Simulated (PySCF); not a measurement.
**Vertical ionisation of several complexes**

Computed with PySCF 2.14.0, PBE0, def2-SVP on the ligands and scalar-relativistic core potentials on the metal (def2; Stuttgart 1997 for actinides; CRENBL for Ra), no spin-orbit coupling, vacuum. One electron is taken off at the relaxed geometry; the lower of the one or two spin states computed is given. Charges are Mulliken's.

The compounds:

| compound | state | point group | M–first ligand (Å) |
| --- | --- | --- | --- |
| [Tl(CCH)2]− | singlet | C2v | 2.421 |
| [TlCl4]− | singlet | Td | 2.471 |
| [LaI4]− | singlet | Td | 3.050 |
| [BiO3]− | singlet | D3h | 1.962 |
| [TaO2(OH)2]− | singlet | nearly C2 | 1.776 |
| [Bi(OH)4]− | singlet | C2 | 2.182 |

Problem. Order them by vertical ionisation energy, lowest first.
A. [Bi(OH)4]−
B. [BiO3]−
C. [LaI4]−
D. [Tl(CCH)2]−
E. [TlCl4]−
F. [TaO2(OH)2]−

Solution. D (3.27 eV), A (3.76 eV), F (4.12 eV), B (4.46 eV), C (5.47 eV), E (6.23 eV).

Problem. What are the other results?

Solution. 
```tsv
compound	ionisation energy (eV)	−ε(HOMO) (eV)	state after	change of charge on M (e)	spin on M after (e)
[Tl(CCH)2]−	3.27	1.47	doublet	0.51	0.43
[TlCl4]−	6.23	4.36	doublet	0.07	-0.06
[LaI4]−	5.47	4.02	doublet	0.02	-0.11
[BiO3]−	4.46	2.17	doublet	0.28	-0.19
[TaO2(OH)2]−	4.12	2.02	doublet	0.33	-0.23
[Bi(OH)4]−	3.76	1.73	doublet	0.21	0.03
```

One start shape was tried for each compound. Distances are means of the shortest metal–ligand contacts. Open shells may have lower solutions than those found. Where the spin on M lies well between 0 and 1 the hole is shared, which such functionals overdo.

Time and hardware: 18 timed runs behind this (inputs of 4 to 9 atoms) took 1.6 s to 1.8 min of wall time each (median 9 s), on 2 to 4 threads of various Arm Neoverse and Intel Xeon processors. The hosts were shared with other jobs, which can slow a run.
